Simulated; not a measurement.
A structure relaxed at r2SCAN-D4/def2-SVP, charge 0, singlet:

```xyz
14

W    -0.085   -0.308   -0.010
N     0.486    1.772    0.056
C     0.793    2.891    0.090
H     1.078    3.931    0.123
C    -0.617   -2.253   -0.070
O    -0.922   -3.367   -0.105
C    -2.070    0.230   -0.227
O    -3.181    0.507   -0.348
C     1.894   -0.869    0.207
O     2.990   -1.204    0.326
C    -0.313   -0.321    2.046
O    -0.447   -0.351    3.189
C     0.138   -0.316   -2.066
O     0.256   -0.343   -3.211
```

Q: Give its formula, name or SMILES and point group.

A: W(NCH)(CO)5 (C₆HNO₅W). Point group C4v (tolerance 0.1 Å).

Q: Summarise the bond lengths by kind (pairs closer than 1.2 times the sum of covalent radii, bridged metal pairs left out).

A: 5 × C–W 2.02 to 2.07 Å; 5 × C–O 1.15 to 1.16 Å; 1 × N–W 2.16 Å; 1 × C–N 1.16 Å; 1 × C–H 1.08 Å. The metal has 6 neighbours: N 2.16 Å, C 2.02 Å, C 2.07 Å, C 2.07 Å, C 2.07 Å, C 2.07 Å.

In the def2 sets W takes a core potential; there is no spin–orbit coupling.

Run time: the r2SCAN-D4/def2-SVP relaxation behind this (14 atoms in its input) needed 11 s (wall time) on 6 threads of Intel Xeon 6975P-C. The command was `dft run in.yaml --threads 6 --pin off --events-out ev --progress --plain --max-ram 7833MiB`. The host was shared, and the program was a development build.
